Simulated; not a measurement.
Ionisation ladder of rutherfordium, from Rf I to Rf XIII. Each ion is in the ground configuration listed by NIST, and IE = E(next ion) - E(this ion). All-electron calculation, Dirac Kohn-Sham, relativistic LDA (MacDonald-Vosko exchange, VWN5 correlation), spin-unpolarised, spherical densities, finite nucleus; open shells fill j = l - 1/2 first; Fermi nuclear charge, rms radius 5.95 fm (estimated from 0.836 A^(1/3) + 0.57 fm). Program: a radial shooting solver on a logarithmic mesh with Libxc functionals.

species      configuration  E (hartree)  IE, Delta-SCF (eV)  -e(HOMO) (eV)   HOMO  <r> HOMO (bohr)  IE, NIST (eV)    kind  error (eV)
Rf I     [Rn] 5f14 6d2 7s2  -38585.6236               6.305          2.644  6d3/2             2.68           6.02  theory      +0.285
Rf II    [Rn] 5f14 6d1 7s2  -38585.3919              14.771         10.284  6d3/2             2.35          14.35  theory      +0.421
Rf III       [Rn] 5f14 7s2  -38584.8491              24.388         20.564  7s1/2             2.83          23.84  theory      +0.548
Rf IV        [Rn] 5f14 7s1  -38583.9528              32.167         28.263  7s1/2             2.70          31.87  theory      +0.297
Rf V             [Rn] 5f14  -38582.7707              64.306         54.932  5f7/2            0.946             64  theory      +0.306
Rf VI            [Rn] 5f13  -38580.4075              83.836         73.882  5f7/2            0.919             77  theory      +6.836
Rf VII           [Rn] 5f12  -38577.3266              104.44         93.969  5f7/2            0.897            102  theory        +2.4
Rf VIII          [Rn] 5f11  -38573.4883              126.03         115.08  5f7/2            0.876            119  theory        +7.0
Rf IX            [Rn] 5f10  -38568.8567              148.53         134.67  6p3/2             1.34            146  theory        +2.4
Rf X              [Rn] 5f9  -38563.3984              171.87         153.25  6p3/2             1.31            169  theory        +2.9
Rf XI             [Rn] 5f8  -38557.0822              196.01         172.40  6p3/2             1.28            193  theory        +3.0
Rf XII            [Rn] 5f7  -38549.8790              220.91         192.11  6p3/2             1.26            225  theory        -4.1
Rf XIII           [Rn] 5f6  -38541.7607              250.82         212.35  6p3/2             1.23            244  theory        +6.8

Reference values: NIST Atomic Spectra Database (exp. = measured, semi-emp. = semi-empirical, theory = theoretical value adopted there). The ionisation energy per charge of the ion left behind rises most, in proportion, at Rf V ([Rn] 5f14), from 8.042 to 12.861 eV. Spin polarisation and multiplet splitting are left out, so open shells lie too high by an amount that depends on their filling.

Beside tabulated values, note that spin-unpolarised runs miss the spin-polarisation part of the exchange energy of open shells.

Time and hardware: 14 timed runs behind this needed 0.16 to 0.21 s of wall time each (median 0.18 s), on one thread (processor not recorded).
